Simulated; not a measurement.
The same substitution along the group B, Al, Ga, In.

Computed with an electronic-structure code on PBE0-D4/def2-TZVP structures; ΔE is electronic, products minus reactants. CBS: MP2 limit from def2 TZ/QZ plus the TZ coupled-cluster correction, frozen cores. DFT in def2-TZVPP. def2 core potentials past Kr. For Ga, In, Nb outer-core shells are correlated without core-valence functions, which leaves a few kJ/mol of doubt a bond. Scalar relativity is left out up to krypton. Each species was taken in one conformer, which may not be the lowest.

```tsv
reaction	CCSD(T)/CBS(def2) (kcal/mol)
`CCB(F)F` + `[NH]=[Nb]([F])([F])[F]` → `C[N]=[Nb]([F])([F])[F]` + `CB(F)F`	?
`C[CH2][Al]([F])[F]` + `[NH]=[Nb]([F])([F])[F]` → `C[N]=[Nb]([F])([F])[F]` + `[CH3][Al]([F])[F]`	-3.0
`C[CH2][Ga]([F])[F]` + `[NH]=[Nb]([F])([F])[F]` → `C[N]=[Nb]([F])([F])[F]` + `[CH3][Ga]([F])[F]`	-1.5
`C[CH2][In]([F])[F]` + `[NH]=[Nb]([F])([F])[F]` → `C[N]=[Nb]([F])([F])[F]` + `[CH3][In]([F])[F]`	-1.3
```

Q: Fill in the missing values. (An estimate is asked.)

A: The calculation gave: `CCB(F)F` + `[NH]=[Nb]([F])([F])[F]` → `C[N]=[Nb]([F])([F])[F]` + `CB(F)F`: -0.9 kcal/mol.

Largest T1 diagnostic: 0.021, for `[NH]=[Nb]([F])([F])[F]`.

Wall times of runs on species here (6 to 10 atoms): PBE0-D4/def2-TZVPP single point (10 runs), 1.1 to 7.5 s each; PBE0-D4/def2-TZVP vibrational analysis (9 runs), 33 s to 5.6 min each. They ran on 2 to 4 threads of various Arm Neoverse and Intel Xeon processors (where recorded). Some hosts were shared, and the program was a development build.
